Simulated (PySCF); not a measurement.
Mo(NCMe)(CO)5: computed shieldings and shifts

Mo(NCMe)(CO)5, C7H3MoNO5, point group Cs.

Bonds: Mo1-N2, Mo1-C8, Mo1-C10, Mo1-C12, Mo1-C14, Mo1-C16, N2-C3, C3-C4, C8-O9, C10-O11, C12-O13, C14-O15, C16-O17. C4 carries H5, H6, H7.

GIAO calculations in PySCF on the PBE0-D3(BJ)/def2-SVP structure: isolated species, scalar relativity only through the core potential, equivalent atoms averaged; basis pcSseg-1 (def2-TZVP on Mo).

(1) Give the isotropic shieldings (ppm) with PBE0, wB97X-D.

(2) And the chemical shifts, against references computed in the same way?

(3) Which part of the shielding of O9 depends on the functional?

Results:

(1) 
```
             atoms                       environment   PBE0  wB97X-D
                O9                oxygen bonded to C  -86.9    -88.5
   O11/O13/O15/O17                oxygen bonded to C  -83.1    -85.5
                N2          nitrogen bonded to C, Mo   14.4     13.1
                C8            carbon bonded to Mo, O  -37.6    -40.2
   C10/C12/C14/C16            carbon bonded to Mo, O  -31.7    -34.1
                C3             carbon bonded to C, N   55.3     52.5
                C4           carbon bonded to C, 3 H  181.6    181.3
          H5/H6/H7  hydrogen on a carbon bonded to C  29.16    29.32
HOMO–LUMO gap (eV)                                 –   4.71     7.90
```

(2) 
```tsv
atoms	nucleus, reference	PBE0	wB97X-D
O9	17O, H2O	421.5	421.7
O11/O13/O15/O17	17O, H2O	417.7	418.6
N2	15N, NH3	251.3	250.8
C8	13C, TMS	222.0	224.7
C10/C12/C14/C16	13C, TMS	216.1	218.6
C3	13C, TMS	129.1	132.0
C4	13C, TMS	2.8	3.3
H5/H6/H7	1H, TMS	2.10	2.06
```

(3) Diamagnetic: PBE0 400, wB97X-D 400 ppm; paramagnetic: PBE0 -487, wB97X-D -489 ppm.

Mo is described by an effective core potential, so it has no shielding of its own here; spin–orbit effects on the atoms bonded to it, which can be large, are absent, and the values of these neighbours are rough. Unscaled 17O shifts of doubly bonded oxygen tend to come out too high, by tens of ppm or more. Experimental scales use liquid or dissolved standards, which lie at an offset from isolated NH3 (liquid NH3: subtract about 20 ppm) and H2O (liquid H2O: subtract about 36 ppm). Unscaled 15N shifts of sp2 nitrogen often come out too high even then, by a few to some tens of ppm.

Wall time of the runs with 17 atoms in the input: wB97X-D/pcSseg-1 Mo:def2-TZVP NMR shielding, 57 s; PBE0/pcSseg-1 Mo:def2-TZVP NMR shielding, 61 s. They ran on 2 threads of AMD EPYC 9R45. This isn't a like-for-like benchmark. The hosts were shared, so the times are rough.
